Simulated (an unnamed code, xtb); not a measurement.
One start, two levels: CrO2F2, start shape: square planar, trans F/O, F/O.

```xyz
5

Cr    -0.0230     0.0208    -0.0095
O     -0.1200     1.3731    -1.2508
O     -1.7685     0.3375     0.4720
F      0.0801    -1.4158     1.3092
F      1.8314    -0.3156    -0.5209
```
Charge 0, spin multiplicity 1.

With GFN2-xTB (xtb) the first stationary point (minimum) lies 116.8 kcal/mol below the start; it rearranges (formed O2–O3), and the centre is four-coordinate with largest angles of 153° and 153°, trans F/O, F/O, with a short O···O contact of 1.34 Å; point group C2v.

### Question
What does PBE0-D3(BJ)/def2-TZVP, restricted as run in the unnamed code give from the same start?

### Answer
A different structure: the first stationary point (saddle of order 2, 309i, 67i cm⁻¹; C2v, four-coordinate with largest angles of 168° and 168°, trans F/O, F/O, probably held by the symmetry of the start) lies 82.2 kcal/mol below the start; after following the imaginary mode down by a further 96.5 kcal/mol, the intended bonds are there, in a shape that is tetrahedral; point group C2v.
Bond lengths (Å): Cr1–O2 1.535, Cr1–O3 1.535, Cr1–F4 1.699, Cr1–F5 1.699; angles (°): O2–Cr1–O3 108.3, O2–Cr1–F4 109.7, O2–Cr1–F5 109.7, O3–Cr1–F4 109.7, O3–Cr1–F5 109.7, F4–Cr1–F5 109.8.  Bonds are judged by distance (1.2 times the sum of covalent radii, 1.32 for bridging hydrogen, 1.5 where pieces are held stiffly; atoms across a flat four-ring of two O, N, S or halogen bridges, and doubly bridged s-block atoms, are not joined).
